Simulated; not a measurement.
The same ligand exchange along the group B, Ga, In.

Gas-phase electronic energies from the program, PBE0-D4/def2-TZVP geometries. CBS: MP2 limit from def2 TZ/QZ plus the TZ coupled-cluster correction, frozen cores. This one scheme is used for every species. Functionals use def2-TZVPP. def2 core potentials past Kr. For Ga, In outer-core shells are correlated without core-valence functions, which leaves a few kJ/mol of doubt a bond. Scalar relativity is left out up to krypton. Close contacts that the SMILES don't draw, and that count in the energies: O···B 1.75 Å in `BC(C)=O`.

| reaction | RPA@PBE/def2-TZVPP (kJ/mol) | CCSD(T)/CBS(def2) (kJ/mol) |
| --- | --- | --- |
| `BC(C)=O` + H₂S → `BS` + `CC=O` | -96 | -97 |
| `C[C](=O)[GaH2]` + H₂S → `[SH][GaH2]` + `CC=O` | -116 | -122 |
| `C[C](=O)[InH2]` + H₂S → `[SH][InH2]` + `CC=O` | -117 | -126 |

Largest T1 diagnostic: 0.018, for `C[C](=O)[InH2]`.

Wall-clock times of runs on species here: PBE0-D4/def2-TZVP vibrational analysis (8 runs), 2.9 s to 5.1 min each. They ran on 2 to 4 threads of various AMD EPYC and Arm Neoverse processors (where recorded). Some shared hosts; development build.
